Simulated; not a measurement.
Input (PBE0/def2-TZVP):

Input:
```yaml
crystal:
  periodic: [false, false, false]
  atoms:
    - {symbol: Si, position_ang: [0.07253598, -0.53002371, 0.04682337]}
    - {symbol: O, position_ang: [-0.21538063, 1.00680148, -0.08995320]}
    - {symbol: H, position_ang: [-1.13206193, -1.35482793, 0.10253438]}
    - {symbol: H, position_ang: [1.44688769, -1.03755037, 0.10864936]}
    - {symbol: H, position_ang: [0.39271559, 1.75829848, -0.14708533]}
basis:
  gaussian:
    orbitals: def2-TZVP
hamiltonian:
  xc: {name: PBE0}
total_charge: 1
relax: {f_tol: 0.003, max_steps: 100}
```

Output:

```
Functional definition: PBE0
integrals: 0.02 GiB planned
551 factors; their error is unknown
mean field: 0.19 GiB planned
mean field evaluation 1: about -9947.2962 eV, gradient 9.5e1 eV
mean field evaluation 2: about -9882.7108 eV, gradient 1.7e2 eV
mean field evaluation 4: about -9961.1782 eV, gradient 4.6e0 eV
mean field evaluation 8: about -9961.2128 eV, gradient 3.3e-2 eV
mean field evaluation 16: about -9961.2499 eV, gradient 2.6e-5 eV
mean field -9961.24993457 eV, -366.0691831177 hartree, gradient 2.6e-5 eV, S^2 0.000000; 0 other end points of the search recorded, 0 dependent functions left out
the calculation of the forces begins
reference -9961.24995886 eV, -366.0691840104 hartree; 12, 12 occupied and 74, 74 virtual orbitals, 551 factors
relax step   1: F+E_penalty+E_count = -9961.24993457 eV  Δ(F+E_penalty+E_count) = +0.000e0 eV  max|allowed force component| = 2.802e-1 eV/Å  Δτ_max = 0.0000 Å  (26 SCF iters, accepted)
these checks for a lower state are left out or cut short: starts, cluster_reference, orbital_swaps, neighbouring_geometries, increment
integrals: 0.02 GiB planned
551 factors; their error is unknown
mean field: 0.19 GiB planned
mean field -9961.25090412 eV, -366.0692187479 hartree, gradient 7.9e-6 eV, S^2 0.000000; 0 other end points of the search recorded, 0 dependent functions left out
the calculation of the forces begins
reference -9961.25092841 eV, -366.0692196408 hartree; 12, 12 occupied and 74, 74 virtual orbitals, 551 factors
relax step   2: F+E_penalty+E_count = -9961.25090412 eV  Δ(F+E_penalty+E_count) = -9.695e-4 eV  max|allowed force component| = 1.197e-1 eV/Å  Δτ_max = 0.0039 Å  (30 SCF iters, accepted)
these checks for a lower state are left out or cut short: starts, cluster_reference, orbital_swaps, neighbouring_geometries, increment
integrals: 0.02 GiB planned
551 factors; their error is unknown
mean field: 0.19 GiB planned
mean field evaluation 32: about -9961.2511 eV, gradient 7.9e-6 eV
mean field -9961.25108067 eV, -366.0692252363 hartree, gradient 7.9e-6 eV, S^2 0.000000; 0 other end points of the search recorded, 0 dependent functions left out
the calculation of the forces begins
reference -9961.25110497 eV, -366.0692261292 hartree; 12, 12 occupied and 74, 74 virtual orbitals, 551 factors
relax step   3: F+E_penalty+E_count = -9961.25108067 eV  Δ(F+E_penalty+E_count) = -1.766e-4 eV  max|allowed force component| = 1.721e-2 eV/Å  Δτ_max = 0.0026 Å  (30 SCF iters, accepted)
these checks for a lower state are left out or cut short: starts, cluster_reference, orbital_swaps, neighbouring_geometries, increment
integrals: 0.02 GiB planned
551 factors; their error is unknown
mean field: 0.19 GiB planned
mean field -9961.25110939 eV, -366.0692262914 hartree, gradient 7.9e-6 eV, S^2 0.000000; 0 other end points of the search recorded, 0 dependent functions left out
the calculation of the forces begins
reference -9961.25113368 eV, -366.0692271842 hartree; 12, 12 occupied and 74, 74 virtual orbitals, 551 factors
relax step   4: F+E_penalty+E_count = -9961.25110939 eV  Δ(F+E_penalty+E_count) = -2.871e-5 eV  max|allowed force component| = 1.747e-2 eV/Å  Δτ_max = 0.0039 Å  (30 SCF iters, accepted)
these checks for a lower state are left out or cut short: starts, cluster_reference, orbital_swaps, neighbouring_geometries, increment
integrals: 0.02 GiB planned
551 factors; their error is unknown
mean field: 0.19 GiB planned
mean field -9961.25112404 eV, -366.0692268298 hartree, gradient 7.9e-6 eV, S^2 0.000000; 0 other end points of the search recorded, 0 dependent functions left out
the calculation of the forces begins
reference -9961.25114833 eV, -366.0692277226 hartree; 12, 12 occupied and 74, 74 virtual orbitals, 551 factors
relax step   5: F+E_penalty+E_count = -9961.25112404 eV  Δ(F+E_penalty+E_count) = -1.465e-5 eV  max|allowed force component| = 1.041e-2 eV/Å  Δτ_max = 0.0025 Å  (29 SCF iters, accepted)
these checks for a lower state are left out or cut short: starts, cluster_reference, orbital_swaps, neighbouring_geometries, increment
integrals: 0.02 GiB planned
551 factors; their error is unknown
mean field: 0.19 GiB planned
mean field -9961.25113289 eV, -366.0692271553 hartree, gradient 2.4e-5 eV, S^2 0.000000; 0 other end points of the search recorded, 0 dependent functions left out
the calculation of the forces begins
reference -9961.25115719 eV, -366.0692280481 hartree; 12, 12 occupied and 74, 74 virtual orbitals, 551 factors
relax step   6: F+E_penalty+E_count = -9961.25113289 eV  Δ(F+E_penalty+E_count) = -8.858e-6 eV  max|allowed force component| = 6.189e-4 eV/Å  Δτ_max = 0.0009 Å  (19 SCF iters, accepted)
integrals: 0.02 GiB planned
551 factors; their error is unknown
mean field: 0.19 GiB planned
mean field evaluation 64: about -9961.2156 eV, gradient 1.1e-1 eV
mean field -9961.25113289 eV, -366.0692271553 hartree, gradient 2.3e-5 eV, S^2 0.000000; 1 other end points of the search recorded, 0 dependent functions left out
the calculation of the forces begins
reference -9961.25115719 eV, -366.0692280481 hartree; 12, 12 occupied and 74, 74 virtual orbitals, 551 factors
Total energy: -9961.25115719 eV, -366.0692280481 hartree
Atom 0 at     0.071211    -0.526158     0.046471 Å, force    -0.000263     0.000573    -0.000053 eV/Å
Atom 1 at    -0.218637     1.006682    -0.089985 Å, force    -0.000200    -0.000254     0.000019 eV/Å
Atom 2 at    -1.136171    -1.355152     0.102509 Å, force    -0.000128    -0.000619     0.000052 eV/Å
Atom 3 at     1.451410    -1.031640     0.108197 Å, force     0.000195    -0.000302     0.000029 eV/Å
Atom 4 at     0.396884     1.748966    -0.146223 Å, force     0.000396     0.000602    -0.000047 eV/Å
Dipole moment:     0.326782    -0.260044     0.026764 e Å
```

It need not be the lowest isomer of its formula.
